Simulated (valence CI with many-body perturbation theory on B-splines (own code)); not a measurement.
Ladder of approximations for Mc LI

Calculated by valence CI with perturbative core correlation (CI+MBPT): five valence electrons over a frozen Dirac-Fock core [Kr] 4d10 4f14, a basis of 9 s, 9 p, 8 d, 6 f, 3 g, 1 h functions for each j, with the one-electron correlation potential Σ1, the two-electron term Σ2, the three-electron term Σ3, Breit, model QED; selected CI, second order for the rest (own B-spline code, finite nucleus).

No measured spectrum was set against this ion. As an estimate, large intervals hold to a few tenths of a per cent, small ones and those within an open d or f shell to about a per cent. The list stops below the first excitations out of the core. The start configuration was taken from a lighter ion of the sequence.

Each rung adds one term. CI alone is the Dirac-Coulomb CI over the frozen core; QED comes last and gives the full result, which names the levels. Energies are above (5s^2 5p1/2^2 5p3/2) J=3/2 on the same rung, in cm⁻¹.

Levels are named by their leading jj configuration (3d3/2^4 stands for four electrons in 3d with j = 3/2), which in mixed levels can hold well under half, so a name can repeat and another be missing.

```tsv
Level	CI alone
(5s^2 5p1/2^2 5d3/2) J=3/2	1457820
(5s^2 5p1/2^2 5d5/2) J=5/2	1942140
(5s^2 5p1/2 5p3/2^2) J=3/2	2568430
(5s^2 5p1/2 5p3/2^2) J=5/2	2605290
(5s^2 5p1/2 5p3/2^2) J=1/2	2658970
```

Question: What do these energies become with core correlation, Breit and QED?

Answer: (5s^2 5p1/2^2 5d3/2) J=3/2 1452050 (-5771); (5s^2 5p1/2^2 5d5/2) J=5/2 1928770 (-13370); (5s^2 5p1/2 5p3/2^2) J=3/2 2560500 (-7931); (5s^2 5p1/2 5p3/2^2) J=5/2 2595970 (-9320); (5s^2 5p1/2 5p3/2^2) J=1/2 2648390 (-10581).

Question: How does the ionisation energy move along the ladder, and which term matters most?

Answer: CI alone 2197.6, + Σ1 2200.0, + Σ2 2201.5, + Σ3 2201.2, + Breit 2199.2, + QED 2198.7 eV. The largest step is Σ1, 2.4 eV.

Timing: the calculation behind this took 86 s of wall time on one thread of Arm Neoverse V2. The host was shared, so the time is rough.
